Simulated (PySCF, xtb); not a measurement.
CI3, SMILES I[C+](I)I, charge +1.

GFN2-xTB (xtb) at its own geometry gives an orbital gap of 1.50 eV.

Coordinates come from a PBE0-D3(BJ)/def2-SVP optimisation. The def2 effective core potentials stand for the cores of I; spin–orbit coupling is left out.

What does PySCF with B3LYP/def2-TZVP give? (Estimate from the structure and the level; the computed values follow.)

gap 2.97 eV (levels -12.08 and -9.10 eV).
